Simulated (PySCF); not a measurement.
Computed structure and properties of RaBr2

System: RaBr2 (singlet); start: template (C2v). Method: PySCF 2.14.0, RKS PBE0, Ra CRENBL with ECP78, Br def2-SVP; non-relativistic Hamiltonian with scalar-relativistic core potentials where named; density fitting; no spin-orbit coupling.

Input of the relaxation:

```python
mol = gto.M(atom='''
Ra     0.00000     0.00000    -0.52327
Br     2.84370    -0.00000     0.74933
Br    -2.84370     0.00000     0.74933''',
    basis={'Ra': 'CRENBL', 'Br': 'def2-SVP'},
    ecp={'Ra': 'CRENBL'},
    charge=0, spin=0)
mf = dft.RKS(mol, xc='PBE0')
mf.grids.atom_grid = (50, 194)
mf = mf.density_fit()  # fitting sets: Ra AutoAux, Br def2-universal-JKFIT
mf.conv_tol = 1e-08; mf.max_cycle = 55
mf.kernel(dm0)  # dm0: converged density of the start geometry
# quasi-Newton relaxation in Cartesian coordinates to a largest gradient under 0.00045 Eh/bohr, steps kept in the point group
```

Run from Python with OMP_NUM_THREADS=2; the lines above give its settings. Where DIIS fails, smearing, a level shift and second-order steps follow.
It took 2.8 min on 2 threads of Arm Neoverse V1, with other jobs on the host, from the converged density of the start.

Course of the relaxation:

```csv
step,energy above end (eV),largest force component within the symmetry (eV/Å)
0,0.0809,0.605
1,0.0250,0.370
2,-0.0027,0.071
3,-0.0027,0.053
4,-0.0025,0.038
5,-0.0023,0.033
6,-0.0022,0.030
7,-0.0021,0.028
16,-0.0009,0.013
17,-0.0007,0.011
18,-0.0005,0.010
19,-0.0004,0.008
20,-0.0002,0.007
21,0.0000,0.005
```
(The steps between are left out.)

Relaxed geometry (C2v):

```xyz
3

Ra    0.0000    0.0000   -0.5007
Br    2.7316    0.0000    0.7380
Br   -2.7316    0.0000    0.7380
```

| contact | Å |
| --- | --- |
| Ra1–Br2 (Br) | 2.999 |
| Ra1–Br3 (Br) | 2.999 |

On the finer grid (75, 302):

```
HOMO                                                          : -6.96 eV
LUMO                                                          : -2.25 eV
Dipole about the centre of mass                               : 7.36 D
Set of Mulliken populations of Ra1 outside the core potential : s 2.13, p 6.15, d 0.60
D3(BJ) dispersion energy (not in the energies)                : -0.064 eV
```

```
atom  Mulliken (e)  Löwdin (e)  spin (e)
 Ra1          1.12        0.65      0.00
 Br2         -0.56       -0.32      0.00
 Br3         -0.56       -0.32      0.00
```

On the grid (50, 194), as all that follows. Harmonic modes: a minimum within the noise of the softest modes; lowest 33 cm⁻¹ (negative: unstable), highest 184 cm⁻¹, zero-point energy 0.024 eV.

Taking off one Br (charge -1, singlet; the rest: singlet) in vacuum, both parts rigid, costs 6.70 eV; the small basis without counterpoise inflates it. Most of it is the attraction of opposite charges; other ways to part are cheaper, and one spin state was tried for the rest.

Rigid scan of Br along the line from its metal:

(distance to Br2 (Å), energy (eV)): (2.70, 0.428), (2.80, 0.169), (2.90, 0.037), (3.00, 0.000), (3.10, 0.029), (3.20, 0.106), (3.40, 0.351), (3.70, 0.812), (4.10, 1.433), (4.60, 2.104)

One start shape was tried, so this needn't be the lowest isomer.
